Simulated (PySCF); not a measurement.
Effect of structural changes

Method used: TDDFT CAM-B3LYP/aug-cc-pVDZ excited states, vertical, gas phase in PySCF 2.14.0. Geometry: PBE0-D3(BJ)/def2-SVP.

Each molecule in one low-energy conformer.

Q: How does the largest two-photon cross section among the few lowest singlets (linear parallel light, single beam, Lorentzian half width 0.1 eV, states within 0.08 eV summed) change along this series?
- N#CC1=C[C@H]2C=C[C@@H]1C=C2 (H replaced by CN)
- CSC1=C[C@H]2C=C[C@@H]1C=C2 (H replaced by SCH3)
- C#CC1=C[C@H]2C=C[C@@H]1C=C2 (H replaced by ethynyl)
- COC1=C[C@H]2C=C[C@@H]1C=C2 (H replaced by OCH3)

A: 
| molecule | S1 (eV) | f(S1) | largest σ (GM) | at photon λ (nm) |
| --- | --- | --- | --- | --- |
| N#CC1=C[C@H]2C=C[C@@H]1C=C2 | 4.53 | 0.025 | 0.6 | 426 |
| CSC1=C[C@H]2C=C[C@@H]1C=C2 | 4.62 | 0.001 | 0.9 | 437 |
| C#CC1=C[C@H]2C=C[C@@H]1C=C2 | 4.49 | 0.065 | 0.9 | 439 |
| COC1=C[C@H]2C=C[C@@H]1C=C2 | 4.65 | 0.001 | 1.3 | 449 |

The largest two-photon cross section among the few lowest singlets (linear parallel light, single beam, Lorentzian half width 0.1 eV, states within 0.08 eV summed) is lowest for N#CC1=C[C@H]2C=C[C@@H]1C=C2 and highest for COC1=C[C@H]2C=C[C@@H]1C=C2.

Timing: 4 timed runs behind this (inputs of 17 to 20 atoms) took 2.1 to 2.7 min of wall time each, on one thread of Arm Neoverse V2. The hosts were shared, so the times are rough.
